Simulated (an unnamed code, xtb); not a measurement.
One start relaxed at several levels (xtb for GFN2-xTB, else the unnamed code in def2-TZVP; the unnamed code runs unrestricted): [SiH2(Me)2]+ (intended: bonds 6 C–H, 2 C–Si, 2 H–Si), every atom displaced at random, sigma 0.40 A.

```xyz
11

Si     0.3379    -0.4060    -0.9085
C     -0.2399     0.8979    -0.9931
C      0.1119    -0.8346     0.8105
H      1.9247     0.5722    -1.5203
H      0.0051    -1.5703    -1.2562
H     -1.4695     1.3922    -0.0577
H     -0.5854     1.0024    -2.0511
H     -0.2206     1.7466     0.2491
H      1.0567    -1.4076     1.0302
H     -0.9453    -0.8397     2.9177
H      0.0243    -0.5531     1.7794
```
Charge +1, spin multiplicity 2.

Bonds are judged by distance (1.2 times the sum of covalent radii, 1.32 for bridging hydrogen, 1.5 where pieces are held stiffly; atoms across a flat four-ring of two O, N, S or halogen bridges, and doubly bridged s-block atoms, are not joined).

The multiplicity alone is fixed; the levels may sit in different spatial states.

| level | first stationary point | lowering from it (kcal/mol) | final structure | point group | C–Si bonds (Å) | C–H bonds (Å) | Si–H bonds (Å) | lowest mode (cm⁻¹) | rough cost (core-s, shared machine) |
|---|---|---|---|---|---|---|---|---|---|
| GFN2-xTB | minimum | 0.0 | same bonds | C2 | 1.961 | 1.085 to 1.087 | 1.467 | 110 | - |
| PBE | minimum | 0.0 | same bonds | C2v | 1.959 to 1.960 | 1.093 to 1.117 | 1.482 | 109 | 600 |
| B3LYP (VWN5) | minimum of the loosely bound pieces | 0.0 | (withheld) | (withheld) | (withheld) | (withheld) | (withheld) | 24 | 700 |

### Question
Estimate the withheld B3LYP (VWN5) entries.

### Answer

- B3LYP (VWN5), final structure: complex of C2H7Si + H (closest contact H···H 2.5 Å, total charge +1)
- B3LYP (VWN5), point group: Cs
- B3LYP (VWN5), C–Si bonds (Å): 1.821 to 1.822
- B3LYP (VWN5), C–H bonds (Å): 1.089 to 1.099
- B3LYP (VWN5), Si–H bonds (Å): 1.473

GFN2-xTB: Another start of this set ends 9.47 kcal/mol lower at this level (bonds 1 C–C, 5 C–H, 1 C–Si, 3 H–Si; Cs).
GFN2-xTB: This xTB method has no spin polarisation; the multiplicity only sets the occupations.
PBE, B3LYP (VWN5): At the end point <S²> = 0.75.
B3LYP (VWN5): Another start of this set ends 21.1 kcal/mol lower at this level (CH5Si + CH3, closest contact Si···C 2.27 Å; Cs).
B3LYP (VWN5): Which piece holds the charge and spin is not read from the run.
B3LYP (VWN5): Distances between the pieces and their soft modes are only loosely converged.
